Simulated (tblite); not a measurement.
C₆H₁₃BO.
SMILES with atom numbers: `[BH2:1][C@@:2]1([CH3:3])[CH2:4][CH2:5][C@@H:6]([CH3:7])[O:8]1` (hydrogens: H9, H10 on B1; H11, H12, H13 on C3; H14, H15 on C4; H16, H17 on C5; H18 on C6; H19, H20, H21 on C7)

Computed with GFN2-xTB (tblite), gas phase: L-BFGS steps from a force-field or distance-geometry start until the largest atomic force falls under 0.01 eV/Å.

Geometry at step 3:
```
atom  x, y, z in Å
B1     -1.7594    1.6462    0.8735
C2     -0.9717    0.4366    0.2448
C3     -1.6730   -0.9186    0.4495
C4     -0.5209    0.5101   -1.2224
C5      0.6848   -0.4135   -1.2269
C6      1.0824   -0.5238    0.2698
C7      2.5311   -0.1871    0.4725
O8      0.2838    0.4359    0.9513
H9     -2.0229    1.5520    1.9837
H10    -1.8236    2.6405    0.3044
H11    -1.6596   -1.1756    1.5015
H12    -1.1761   -1.6870   -0.1356
H13    -2.6878   -0.7901    0.1245
H14    -1.2906    0.1276   -1.8784
H15    -0.2316    1.5266   -1.4743
H16     0.3781   -1.3726   -1.6306
H17     1.4942    0.0254   -1.7968
H18     0.8033   -1.5124    0.6663
H19     2.7223   -0.0680    1.5211
H20     3.1284   -0.9754    0.0532
H21     2.6997    0.7401   -0.0516
```

Problem. Give the atomic forces at this geometry.

Solution. 
```csv
atom,Fx (eV/Å),Fy (eV/Å),Fz (eV/Å)
B1,0.454,-0.001,-0.004
C2,0.244,-0.186,0.016
C3,0.091,0.293,0.041
C4,-0.211,0.060,0.242
C5,0.044,-0.091,0.205
C6,-0.515,0.118,-0.237
C7,-0.208,-0.060,-0.064
O8,-0.123,-0.155,-0.101
H9,-0.338,0.019,0.499
H10,-0.234,0.421,-0.252
H11,-0.025,-0.105,0.091
H12,-0.293,-0.114,0.113
H13,-0.512,-0.229,-0.139
H14,-0.226,0.275,-0.256
H15,-0.134,0.053,-0.116
H16,0.392,-0.191,-0.153
H17,0.148,-0.222,-0.210
H18,0.402,-0.034,-0.029
H19,0.258,0.064,0.400
H20,0.413,-0.209,-0.085
H21,0.374,0.294,0.040
```

The largest, 0.60 eV/Å, acts on H9; the rms over all components is 0.236 eV/Å. The forces sum to zero within rounding, as they must for an isolated molecule in no field.

Problem. Give the force on H9 in Eh/bohr and in nN.

Solution. 0.603 eV/Å ÷ 51.422 = 0.01173 Eh/bohr, and 0.603 eV/Å × 1.602 = 0.97 nN.

Problem. How far is this geometry from the end of the optimisation?

Solution. 0.336 eV above it, and 0.382 Å rms away after alignment. The bonds farthest from their final lengths, with half the difference of the two atoms' forces along the bond (positive lengthens):

```csv
bond,now (Å),final (Å),force along bond (eV/Å)
C6–C7,1.501,1.526,+0.14
B1–H10,1.147,1.167,+0.26
B1–H9,1.145,1.164,+0.33
C7–H19,1.073,1.087,+0.28
C3–H13,1.073,1.086,+0.28
C7–H20,1.074,1.087,+0.23
```

The angle farthest from its final value is B1–C2–O8, 103.9° against 112.6°.

Of the 6 listed bonds off by 0.010 Å or more, this force points towards the final length in 6.

The cost below is that of the whole relaxation. On one thread of an Arm Neoverse N1, on a shared host, this took 1.1 s wall.
